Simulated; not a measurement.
Effect of the nuclear size on the actinium ion Ac+, [Rn] 7s2. Calculated with a radial shooting solver on a logarithmic mesh with Libxc functionals: Dirac Kohn-Sham, BLYP, spin-unpolarised, spherical densities, finite nucleus; Fermi nuclear charge, rms radius 5.6697 fm. The rms radius is varied about that value; shifts are against it.

rms radius (fm)  total energy shift (eV)  density at nucleus (e/bohr^3)  1s1/2 shift (meV)  2s1/2 shift (meV)  5p1/2 shift (meV)  6s1/2 shift (meV)  6p1/2 shift (meV)  7s1/2 shift (meV)  7p1/2 (empty) shift (meV)
4.8646                             -70.7                      5.253e+06             -27600              -4510              0.417              -11.0               1.52              -1.17                      0.549
5.2331                             -39.0                      5.056e+06             -15200              -2490              0.226              -6.09              0.836             -0.643                      0.302
5.6697                                 0                      4.848e+06              0.000              0.000              0.000              0.000              0.000              0.000                      0.000
6.1516                              44.7                      4.645e+06              17500               2850             -0.250               6.98             -0.957              0.738                     -0.347
7.0644                               134                      4.318e+06              52400               8540             -0.718               20.9              -2.86               2.21                      -1.04

Slopes of the eigenvalues against <r^2> in GHz/fm^2, as finite differences over the two radii next to the reference (eigenvalue slopes, not the field-shift constants of lines): 1s1/2 756000, 2s1/2 123000, 5p1/2 -11.0, 6s1/2 302, 6p1/2 -41.5, 7s1/2 31.9, 7p1/2 (empty) -15.0.

Cost: 5 timed runs behind this took 0.25 to 0.26 s of wall time each (median 0.26 s), on one thread (processor not recorded).
